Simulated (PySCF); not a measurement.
# Static response to an electric field

C5H16BP.
Structure used (PBE0-D3(BJ)/def2-SVP), in Å, numbered top down from 1:
```
atom  x, y, z in Å
B1    -1.0154   -2.3663    0.0093
P2    -0.7517   -0.5372   -0.4731
C3    -2.2129    0.5143   -0.1438
C4    -2.1177    1.9680   -0.5784
C5     0.6661    0.2899    0.3368
C6     2.0001   -0.3937    0.0523
C7     3.1641    0.2924    0.7495
H8    -2.0219   -2.7087   -0.5970
H9    -0.0088   -2.9743   -0.3222
H10   -1.1743   -2.3030    1.2246
H11   -0.5008   -0.2882   -1.8502
H12   -3.0531   -0.0009   -0.6373
H13   -2.4024    0.4230    0.9391
H14   -3.0641    2.4942   -0.3819
H15   -1.9099    2.0545   -1.6565
H16   -1.3258    2.5095   -0.0396
H17    0.6966    1.3497    0.0344
H18    0.4466    0.2664    1.4186
H19    1.9388   -1.4483    0.3646
H20    2.1773   -0.4113   -1.0373
H21    4.1140   -0.2202    0.5359
H22    3.0267    0.2968    1.8426
H23    3.2689    1.3398    0.4240
```

Level: B3LYP/def2-SVPD (PySCF), static field, nuclei fixed, core orbitals frozen in the response. The polarisability tensor in these axes (au):

```
x   118.79  -0.51   4.81
y    -0.51 114.38  -1.68
z     4.81  -1.68  92.29
```

Task: Give the principal values, the mean and the anisotropy Δα = √{½[(α1 − α2)² + (α2 − α3)² + (α1 − α3)²]}.

Result: Principal values 91.34, 114.37 and 119.76 au; mean 108.49 au = 16.08 Å³ = 17.89 × 10⁻⁴⁰ C²·m²/J; Δα = 26.14 au (24 % of the mean).

Task: What is the dipole moment, and where does it point?

Result: (0.74, 4.96, -0.54) D, 5.05 D in size, pointing from the negative to the positive side. Measured along this direction, the outermost atoms are H8 and H9 at the negative end and H16 at the positive end.

Task: Find the Langevin capture rate constant for H3+ (3.023 u) meeting this molecule (118.108 u), k = 2.342 × 10⁻⁹ cm³/s × √(α in Å³ / reduced mass in u).

Result: The reduced mass is 2.95 u, so k = 5.47 × 10⁻⁹ cm³/s. The formula leaves out the permanent dipole, which adds to the capture rate.

Task: Rayleigh depolarisation ratio (linearly polarised light, static tensor)?

Result: ρ = 3Δα²/(45ᾱ² + 4Δα²) = 2050.5/(529646 + 2734.1) = 0.00385.

Task: Traceless (Buckingham) quadrupole moment about the centre of nuclear charge: eigenvalues?

Result: -17.29, 5.55, 11.74 D·Å. The values depend on the origin, since the dipole doesn't vanish. The electronic extent ⟨r²⟩ about the same centre is 1445 bohr², a root-mean-square distance of 2.48 Å for the 66 electrons.

One conformer (not necessarily the lowest) at the PBE0-D3(BJ)/def2-SVP geometry, without solvent, vibrations or thermal averaging.

Cost: the TDDFT B3LYP/def2-SVPD run behind this (23 atoms in its input) needed 9.2 min (wall time) on one thread of Intel Xeon Platinum 8488C, with a peak memory of 1 GiB. The host was shared with other jobs, which can slow a run.
